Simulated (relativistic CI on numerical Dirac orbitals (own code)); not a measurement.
Method of calculation: Dirac-Coulomb-Breit CI, separate exchange-only KLI orbitals for each configuration, model QED, unscaled Slater integrals (own radial code, finite nucleus).

Configuration list (outside the closed core [Ne]): 3s, 3p, 3d, 4s, 4p, 4d, 4f, 5s, 5p, 5d, 5f, 5g, 6s, 6p, 6d, 7s, 7p. Levels of other configurations are missing.

At this charge energies of transitions that change n are usually good to better than 1 %, and those within a shell (Δn = 0) to a few per cent.

Outline of the computed level scheme of Hs XCVIII. Lowest level of each configuration: 3s 2S_1/2 at 0.0 eV; 3p 2P°_1/2 at 294.8 eV; 3d 2D_3/2 at 3101.0 eV; 4s 2S_1/2 at 8594.8 eV; 4p 2P°_1/2 at 8713.2 eV; 4d 2D_3/2 at 9848.2 eV; 4f 2F°_5/2 at 10105.5 eV; 5s 2S_1/2 at 12347.5 eV; 5p 2P°_1/2 at 12405.8 eV.

Some strong electric-dipole decays among the lowest 15 levels: 4f 2F°_7/2 → 3d 2D_5/2 (1.3e+15 s⁻¹); 4f 2F°_5/2 → 3d 2D_3/2 (1.3e+15 s⁻¹); 4d 2D_5/2 → 3p 2P°_3/2 (6.3e+14 s⁻¹); 4p 2P°_1/2 → 3s 2S_1/2 (4.5e+14 s⁻¹); 4s 2S_1/2 → 3p 2P°_3/2 (4.1e+14 s⁻¹); 4d 2D_3/2 → 3p 2P°_1/2 (3.6e+14 s⁻¹); 5p 2P°_1/2 → 3s 2S_1/2 (2.4e+14 s⁻¹); 5s 2S_1/2 → 3p 2P°_3/2 (1.7e+14 s⁻¹).

Time and hardware: the calculation behind this took 1.1 s on one thread (processor not recorded).
